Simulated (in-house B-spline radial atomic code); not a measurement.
Checks on a self-consistent run for Hs V (Hs4+), [Rn] 5f14 (6d3/2)3 (6d5/2)1. Method: Dirac-Hartree-Fock, average of the jj configuration, Fermi nucleus of rms radius 5.96664 fm. Calculated with a B-spline radial code for spherical atoms.

```csv
orbital,q,ε (Eh),<1/r>,<r²>,small-component weight
1s1/2,2,-6413.66160,169.803,0.000160045,0.18763
2s1/2,2,-1289.62259,44.8624,0.00228789,0.045849
2p1/2,2,-1251.32445,45.1511,0.00150225,0.046306
2p3/2,4,-926.51588,27.5086,0.00264983,0.03593
3s1/2,2,-346.71071,15.8717,0.0150137,0.016061
3p1/2,2,-328.77136,15.8452,0.0132168,0.016095
3p3/2,4,-250.31691,11.1669,0.0191671,0.013048
3d3/2,4,-222.87090,11.0462,0.0141254,0.012904
3d5/2,6,-208.93219,10.2927,0.0156525,0.012232
4s1/2,2,-99.86292,6.75936,0.0677639,0.0061547
4p1/2,2,-91.26079,6.66662,0.0661692,0.0060709
4p3/2,4,-69.02592,5.1086,0.0900112,0.0049602
4d3/2,4,-55.68261,4.93167,0.0861871,0.0047161
4d5/2,6,-51.92875,4.66308,0.0932022,0.0044627
4f5/2,6,-34.39923,4.43303,0.0810366,0.0040908
4f7/2,8,-33.32582,4.33339,0.0841257,0.0039863
5s1/2,2,-26.68558,3.07109,0.270245,0.0022087
5p1/2,2,-22.89161,2.96282,0.283392,0.0021026
5p3/2,4,-16.78402,2.37443,0.381927,0.0016707
5d3/2,4,-11.19198,2.16184,0.442839,0.0014325
5d5/2,6,-10.27411,2.0513,0.480526,0.0013331
5f5/2,6,-3.69734,1.64695,0.729608,0.00090454
5f7/2,8,-3.51232,1.60971,0.757214,0.00087198
6s1/2,2,-5.98829,1.33287,1.20212,0.00061002
6p1/2,2,-4.65962,1.22282,1.40162,0.00052614
6p3/2,4,-3.34982,0.977397,1.98945,0.00037058
6d3/2,3,-1.86621,0.748732,3.3086,0.0002215
6d5/2,1,-1.76162,0.703184,3.67253,0.00019537
```

Electron-electron repulsion V_ee = 14691.1617 hartree.

(1) What total energy follows from the eigenvalues?

(2) Does the Dirac virial theorem hold?

(3) What diamagnetic shielding (Lamb formula) and susceptibility (Langevin formula) do the radii give?

## Answers

(1) The eigenvalues count the repulsion twice, so E = Σqε - V_ee = -28143.286 - 14691.162 = -42834.448 hartree; the run printed -42834.448.

(2) For a point nucleus E = -2c²Σq·w, with w the small-component weight. Here Σq·w = 1.1372 and c = 137.0360, so the ratio E/(-2c²Σq·w) is 1.002883; the finite nucleus accounts for the departure from 1.

(3) σ = (α²/3)Σq<1/r> = 1077.22/(3·137.036²) = 19121 ppm, and χ = -0.79199×10⁻⁶·Σq<r²> = -37.6×10⁻⁶ cm³/mol with Σq<r²> = 47.482 bohr². Both are non-relativistic formulas without the paramagnetism of open shells; for so heavy an element the full relativistic shielding is larger by tens of per cent and can be twice as large.

Time and hardware: a run of the calculation behind this needed 1.5 s (wall time) on one thread (processor not recorded).
